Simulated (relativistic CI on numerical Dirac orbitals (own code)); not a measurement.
Calculated at this level of theory: Dirac-Coulomb-Breit CI, separate exchange-only KLI orbitals for each configuration, model QED (radiative potential, 1s self-energy scaled to tabulated hydrogen-like ionisation energies up to Z = 110 and extrapolated), unscaled Slater integrals (own radial code, finite nucleus).

Configuration list (outside the closed core [Ne]): 3s2 3p6, 3s2 3p5 3d, 3s 3p6 3d, 3s2 3p5 4s, 3s2 3p5 4p, 3s2 3p5 4d, 3s2 3p5 4f, 3s 3p6 4s, 3s 3p6 4p, 3s2 3p5 5s, 3s2 3p5 5p, 3s 3p6 4d, 3p6 3d 4p, 3s 3p6 4f, 3s2 3p5 5d, 3s2 3p5 5f, 3s2 3p5 5g, 3s2 3p5 6s, 3s2 3p5 6p, 3s2 3p5 6d, 3s 3p6 5s, 3s 3p6 5p, 3p6 3d2, 3p5 3d3, 3p5 3d2 4s, 3p5 3d2 4p, 3p5 3d2 4d, 3p5 3d2 4f, 3p6 3d 4s, 3p5 3d 4s2, 3p5 3d 4s 4p, 3p5 3d 4s 4d, 3p5 3d 4s 4f. Double excitations out of closed p, d and f shells are left out; levels of such configurations are missing from the list, as are those of other unlisted configurations, and high levels can miss mixing partners. These lack a partner that the ground configuration has and come out too high: 3s2 3p5 5s, 3s2 3p5 5p, 3s2 3p5 5d, 3s2 3p5 5f, 3s2 3p5 5g.

At this charge energies of transitions that change n are usually good to better than 1 %, and those within a shell (Δn = 0) to a few per cent.

Outline of the computed level scheme of Ts C. Lowest level of each configuration: 3s2 3p6 1S_0 at 0.00 eV; 3s2 3p5 3d 3P°_0 at 438.77 eV; 3s 3p6 3d 3D_1 at 4677.33 eV; 3s2 3p5 4s 3P°_2 at 6124.64 eV; 3s2 3p5 4p 3P_1 at 6289.68 eV; 3s2 3p5 4d 3P°_0 at 7971.54 eV; 3s2 3p5 4f 3D_1 at 8392.97 eV; 3p6 3d2 3F_2 at 9385.03 eV; 3p5 3d3 3D°_2 at 9830.11 eV.

Some strong electric-dipole decays among the lowest 45 levels: 3s2 3p5 4f 3G_4 → 3s2 3p5 3d 3F°_3 (1.6e+15 s⁻¹); 3s2 3p5 4f 3G_5 → 3s2 3p5 3d 3F°_4 (1.6e+15 s⁻¹); 3s2 3p5 4d 1P°_1 → 3s2 3p6 1S_0 (1.5e+15 s⁻¹); 3s2 3p5 4f 3F_4 → 3s2 3p5 3d 3D°_3 (1.4e+15 s⁻¹); 3s2 3p5 4f 1F_3 → 3s2 3p5 3d 1D°_2 (1.3e+15 s⁻¹); 3s2 3p5 4f 3F_3 → 3s2 3p5 3d 3D°_2 (1.3e+15 s⁻¹); 3s2 3p5 4f 1D_2 → 3s2 3p5 3d 1P°_1 (1.3e+15 s⁻¹); 3s2 3p5 4f 3D_2 → 3s2 3p5 3d 3P°_1 (9.8e+14 s⁻¹).

LS names give the leading component of a level, which can be under half, so a name can repeat, a term be missing and a line seem to break the LS rules.

The calculation behind this took 4.3 s (wall time) on one thread of Arm Neoverse V2. The host was shared with other jobs, which can slow a run.
